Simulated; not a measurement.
Input:

Input:
```yaml
crystal:
  periodic: [false, false, false]
  atoms:
    - {symbol: C, position_ang: [1.58735532, 1.00250970, 0.74862223]}
    - {symbol: C, position_ang: [0.60003846, 0.34711470, 0.36065882]}
    - {symbol: C, position_ang: [-0.51716083, -0.45249610, 0.06311566]}
    - {symbol: O, position_ang: [-1.14520493, -0.53716195, -0.99400345]}
    - {symbol: H, position_ang: [-0.85975827, -1.08547426, 0.91764740]}
basis:
  gaussian:
    orbitals: cc-pVTZ
total_charge: -1
magnetization: {spin_polarized: false}
correlation: {method: ccsd_t, electrons: outside_noble_gas}
```

Task: Which total energy does the run end on?

Result: -189.74787 Eh (CCSD(T)/cc-pVTZ). The basis has 134 functions.

It need not be the lowest isomer of its formula. Whether it binds its extra electron was not tested at this geometry.
